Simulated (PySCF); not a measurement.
Isomers of C4H11OPSi2, one GFN2-xTB conformer each. Single-point energies are computed at PBE0/pcSseg-1 (PySCF, gas phase, no added dispersion term), electronic only.

```csv
SMILES,GFN2-xTB relative energy (kJ/mol)
C=C[SiH2][Si@@](C)(P)C=O,180.2
C#C[SiH2][Si@@H](P)OCC,0.0
CC(=O)/C=C/[Si@H]([SiH3])P,58.6
C=C[C@@H]([SiH2]P)[SiH2]C=O,126.9
```

Conformers: `[CH2:1]=[CH:2][SiH2:3][Si@@:4]([CH3:5])([PH2:6])[CH:7]=[O:8]` with C1–C2–Si3–Si4 -103°, C2–Si3–Si4–C5 -86°, Si3–Si4–P6–H 41° and -52°, Si3–Si4–C7–O8 2°; `[CH:1]#[C:2][SiH2:3][Si@@H:4]([PH2:5])[O:6][CH2:7][CH3:8]` with C2–Si3–Si4–P5 70°, Si3–Si4–P5–H -57° and 36°, Si3–Si4–O6–C7 -166°, Si4–O6–C7–C8 151°; `[CH3:1][C:2](=[O:3])/[CH:4]=[CH:5]/[Si@H:6]([SiH3:7])[PH2:8]` with C1–C2–C4–C5 170°, C4–C5–Si6–Si7 -154°, C5–Si6–P8–H 160° and 67°; `[CH2:1]=[CH:2][C@@H:3]([SiH2:4][PH2:5])[SiH2:6][CH:7]=[O:8]` with C1–C2–C3–Si4 113°, C2–C3–Si4–P5 63°, C3–Si4–P5–H -162° and -70°, C2–C3–Si6–C7 -48°, C3–Si6–C7–O8 127°.

Problem. What does PBE0/pcSseg-1 give for the same structures?

Solution. 
| SMILES | PBE0/pcSseg-1 E (Eh) | PBE0/pcSseg-1 (kJ/mol) | GFN2-xTB (kJ/mol) | point group |
| --- | --- | --- | --- | --- |
| CC(=O)/C=C/[Si@H]([SiH3])P | -1153.87471 | 0.0 | 58.6 | C1 |
| C=C[SiH2][Si@@](C)(P)C=O | -1153.86545 | 24.3 | 180.2 | C1 |
| C#C[SiH2][Si@@H](P)OCC | -1153.85993 | 38.8 | 0.0 | C1 |
| C=C[C@@H]([SiH2]P)[SiH2]C=O | -1153.84565 | 76.3 | 126.9 | C1 |

GFN2-xTB puts C#C[SiH2][Si@@H](P)OCC lowest instead; measured from each level's own lowest isomer, the values differ by up to 155.9 kJ/mol (C=C[SiH2][Si@@](C)(P)C=O: 180.2 against 24.3). As drawn, the lowest has an Si–Si bond, which the highest lacks.

Problem. Which frontier levels, dipoles and rotational constants go with these structures?

Solution. 
| SMILES | HOMO (eV, PBE0/pcSseg-1) | LUMO (eV) | dipole (D) | A, B, C (MHz) |
| --- | --- | --- | --- | --- |
| CC(=O)/C=C/[Si@H]([SiH3])P | -7.37 | -2.05 | 2.18 | 1660, 511.5, 422.8 |
| C=C[SiH2][Si@@](C)(P)C=O | -6.79 | -1.48 | 2.63 | 1243, 791.7, 643.5 |
| C#C[SiH2][Si@@H](P)OCC | -7.23 | -0.50 | 0.45 | 1731, 620.5, 491.6 |
| C=C[C@@H]([SiH2]P)[SiH2]C=O | -6.79 | -1.44 | 3.33 | 1163, 893.6, 676.7 |

Timing: 4 timed runs behind this (PBE0/pcSseg-1 NMR shielding; inputs of 19 atoms) took 50 s to 2.3 min of wall time each, on one thread of various Arm Neoverse and Intel Xeon processors. The hosts were shared, so the times are rough.
